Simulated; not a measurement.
Species: the actinium ion Ac2+. Configuration: [Rn] 7s1. All-electron calculation, scalar-relativistic Kohn-Sham, BLYP, spin-polarised, spherical densities, finite nucleus; open shells are filled with parallel spins first (spin-orbit coupling, left out, can overturn this in heavy ions); Fermi nuclear charge, rms radius 5.6697 fm. Program: a radial shooting solver on a logarithmic mesh with Libxc functionals.

Radial electron density D(r) = 4 pi r^2 rho(r):

```
   r/bohr * D(r) (the largest magnitude, 173, reaches the edge; | marks zero)
 0.002735 |                   *
 0.003736 |                          *
 0.005145 |                                 *
 0.007029 |                                      *
 0.009602 |                                       *
  0.01322 |                                     *
  0.01807 |                                   *
  0.02468 |                                       *
  0.03399 |                                                 *
  0.04643 |                                                      *
  0.06343 |                                              *
  0.08735 |                                            *
   0.1193 |                                                    *
   0.1643 |                                         *
   0.2245 |                              *
   0.3067 |                                    *
   0.4224 |                        *
   0.5771 |            *
   0.7884 |         *
    1.086 |    *
    1.483 |  *
    2.026 | *
    2.791 |*
    3.812 *
     5.25 *
    7.172 *
    9.798 *
```

D(r) has 4 maxima, at r = 0.00915, 0.0443, 0.123, 0.309 bohr, and minima at 0.0182, 0.0787, 0.219 bohr, inside which lie 1.85, 10.92, 30.02 electrons.

Timing: the calculation behind this took 0.31 s (wall time) on one thread (processor not recorded).
